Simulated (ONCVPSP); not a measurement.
## Building the ONCV potential for Er (Z = 68) (PBEsol, scalar-relativistic).

```json
{
 "Element": "erbium",
 "Generator": "ONCVPSP 4.0.1",
 "Type": "optimised norm-conserving Vanderbilt (ONCV)",
 "Functional": "PBEsol",
 "Relativity": "scalar-relativistic",
 "Frozen core": "[Kr] 4d10",
 "Valence charge": "22",
 "Reference configuration": "4f12 5s2 5p6 6s2",
 "Partial waves": "5s+6s: rc 2.00 bohr, ncon 4, nbas 7, qcut 6.8 1/bohr, 2 projectors; 5p: rc 2.00 bohr, ncon 4, nbas 7, qcut 8 1/bohr, 2 projectors, debl 1.4 Ha; d scattering state at 0.04 Ha: rc 1.95 bohr, ncon 3, nbas 6, qcut 4.3 1/bohr, 2 projectors, debl 3.6 Ha; 4f: rc 0.75 bohr, ncon 4, nbas 8, qcut 23.1 1/bohr, local",
 "Local potential": "the f channel",
 "Core correction": "Teter function, fcfact 2.25, rcfact 1.15"
}
```

In the d channel the program set the typed energies aside and used 0.050, 3.650 Ha.

All-electron outer shells of the reference configuration (PBEsol, scalar-relativistic, ld1.x):

| shell | level (eV) | outermost node (bohr) | outermost maximum (bohr) |
| --- | --- | --- | --- |
| 5s | -51.90 | 0.60 | 1.11 |
| 5p | -26.42 | 0.65 | 1.28 |
| 6s | -3.85 | 1.52 | 3.38 |
| 4f | -3.18 | – | 0.51 |

Calculated quality:

* Cutoffs needed: 221 Ha and 321 Ha (the cutoffs (Ha) at which the residual kinetic energy of the hardest occupied pseudo-wave falls to 1 and 0.1 mHa per electron)
* Ghost test: ghosts flagged at negative energy: s at -1313.3 eV, s at -81.2 eV, p at -787.0 eV, d at -198.0 eV; no localised positive-energy state flagged; a true bound ghost makes a file unfit for plane-wave use
* Configuration tests: tests left out (the all-electron energies of this program are off by 10 to 40 meV for near-neutral 4f atoms)
* rms error of d²Exc/dni dnj: 5.65 mHa without and 4.23 mHa with the model core

Generation and tests took about 6.2 s on one core of a shared server CPU.
